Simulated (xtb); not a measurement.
C2H6Zn, charge -1, doublet, geometry from GFN2-xTB (such geometries of metal compounds can be far from the true shape) (a state made from the parent by changing its charge; the spin is typed, not shown lowest).

The xtb input:
```
$ xtb coord --gfn 2 --chrg -1 --uhf 1 --json

# file coord
$coord
      0.3356124307      -0.9277446381       0.2500033586  zn
      2.4972345233       1.8334495704      -2.7845677585  c
      4.3704020739       1.2314430905      -3.4549629544  h
      2.7545522747       3.7170687994      -1.9532443739  h
      1.3313832786       2.0986763737      -4.4819558763  h
     -3.5073366951       0.9646393297       2.0293823843  c
     -5.2342695470      -0.1678319251       1.7934214861  h
     -3.8553847142       2.7682089852       1.0695909770  h
     -3.3744435762       1.3962402854       4.0581620027  h
$end
```

### Question
What does this run give for the partial charges in atom order, total energy?

### Answer

```
Quantity                                                                                                         Result
-----------------------------  ----------------------------------------------------------------------------------------
partial charges in atom order  Zn1 0.03, C2 -0.23, H3 -0.10, H4 -0.09, H5 -0.09, C6 -0.23, H7 -0.10, H8 -0.09, H9 -0.10
total energy                                                                                                 -7.9507 Eh
```
